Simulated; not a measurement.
Four-centre ligand exchange

Start structure (C2H10AlNO, closed shell), relaxed at PBE0-D4/def2-TZVP:

| atom | x (Å) | y (Å) | z (Å) |
| --- | --- | --- | --- |
| Al1 | -0.0399 | 0.3742 | -0.0690 |
| C2 | 1.6795 | 0.4300 | 0.8952 |
| C3 | -0.0389 | -0.2761 | -1.9308 |
| O4 | -1.2368 | 1.5705 | 0.3593 |
| H5 | -0.6605 | -1.4371 | 1.7466 |
| N6 | -1.1352 | -1.0314 | 0.9485 |
| H7 | 1.5584 | 0.6352 | 1.9648 |
| H8 | 2.3317 | 1.2181 | 0.5022 |
| H9 | 2.2427 | -0.5059 | 0.8007 |
| H10 | 0.5146 | -1.2156 | -2.0458 |
| H11 | 0.4406 | 0.4434 | -2.6041 |
| H12 | -1.0492 | -0.4389 | -2.3229 |
| H13 | -1.1945 | 2.4876 | 0.1014 |
| H14 | -1.9166 | -0.4720 | 1.2827 |
| H15 | -1.4959 | -1.7822 | 0.3711 |

The step: C₂H₇AlO ([CH3][Al]([CH3])[OH]) + NH₃ → CH₆AlNO ([CH3][Al]([NH2])[OH]) + CH₄; bonds formed: C2–H5; dative contacts that become bonds: Al1–N6; bonds broken: Al1–C2, H5–N6. Program: an electronic-structure code. Basis: def2-TZVPP and def2-QZVPP. Cores are frozen in the correlated methods. Extrapolation: Hartree–Fock as exp(−7.88 √X), correlation as X^−2.97. Energies below are by CCSD(T) at an estimated basis limit (MP2 extrapolated from triple and quadruple zeta, plus CCSD(T) − MP2 in triple zeta).

Q: What are the electronic barrier and the energy of the step, from the start structure to the end structure? (An estimate is asked for; the value comes from the calculation.)

A: By the calculation: Barrier 33.70 kcal/mol; step energy 0.64 kcal/mol (uphill); reverse barrier, their difference, 33.06 kcal/mol. Barrier and step energy count from the start structure, the reverse barrier from the end structure.

The saddle point: One imaginary mode of 1404i cm⁻¹.
```tsv
pair	start (Å)	saddle (Å)	end (Å)
Al1–N6	2.05	1.90	1.77
C2–H5	3.11	1.43	1.09
Al1–C2	1.97	2.17	3.29
H5–N6	1.01	1.34	3.07
```

Zero-point energy (harmonic, PBE0-D4): ZPE is 77.22 kcal/mol at the start and 73.92 kcal/mol at the saddle, so the barrier goes from 33.70 to 30.40 kcal/mol.

The T1 diagnostic stays at or below 0.011.

The step is the kind of exchange with an N–H group that builds nitride films in atomic layer and chemical vapour deposition.

Labels in which every atom is bracketed show which atoms are joined, not bond orders.

For scale, one of the runs: CCSD(T)/def2-TZVPP, 306 basis functions, launched by `dft run in.yaml --threads 8 --pin off --events-out ev --progress --plain --max-ram 19148MiB`. Hardware: 8 CPU threads of an Arm Neoverse V2, shared host. Wall time 3 min; peak host memory 11 GiB.
